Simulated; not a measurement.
Pt+, 77 electrons, occupied as [Xe] 4f14 5d9. All-electron calculation, Dirac Kohn-Sham, PBE, spin-unpolarised, spherical densities, point nucleus; open shells fill j = l - 1/2 first. Program: a radial shooting solver on a logarithmic mesh with Libxc functionals.

Unscreened Slater integrals over Kohn-Sham orbitals (eV). Large and small components are both included. Empty in this configuration: 6s1/2.

F0(5d5/2,5d5/2): 14.759
F2(5d5/2,5d5/2): 7.4751
F4(5d5/2,5d5/2): 4.8851
F0(5d5/2,5d3/2): 15.071
F2(5d5/2,5d3/2): 7.6398
G2(5d5/2,5d3/2): 7.6292
G4(5d5/2,5d3/2): 4.9925
F0(5d5/2,5p3/2): 17.235
F2(5d5/2,5p3/2): 8.2871
G1(5d5/2,5p3/2): 9.8957
G3(5d5/2,5p3/2): 6.0806
F0(5d5/2,5p1/2): 17.679
G3(5d5/2,5p1/2): 5.5130
F0(5d5/2,6s1/2): 10.621
G2(5d5/2,6s1/2): 2.8506
F0(5d3/2,5d3/2): 15.405
F2(5d3/2,5d3/2): 7.8318
F0(5d3/2,5p3/2): 17.738
F2(5d3/2,5p3/2): 8.7000
G1(5d3/2,5p3/2): 10.592
G3(5d3/2,5p3/2): 6.5119
F0(5d3/2,5p1/2): 18.230
G1(5d3/2,5p1/2): 9.7191
F0(5d3/2,6s1/2): 10.719
G2(5d3/2,6s1/2): 2.6253
F0(5p3/2,5p3/2): 21.553
F2(5p3/2,5p3/2): 11.586
F0(5p3/2,5p1/2): 22.502
G2(5p3/2,5p1/2): 11.791
F0(5p3/2,6s1/2): 11.296
G1(5p3/2,6s1/2): 0.87653
F0(5p1/2,5p1/2): 23.633
F0(5p1/2,6s1/2): 11.400
G1(5p1/2,6s1/2): 0.66574
F0(6s1/2,6s1/2): 9.0565

Run time: the calculation behind this needed 0.29 s of wall time on one thread (processor not recorded).
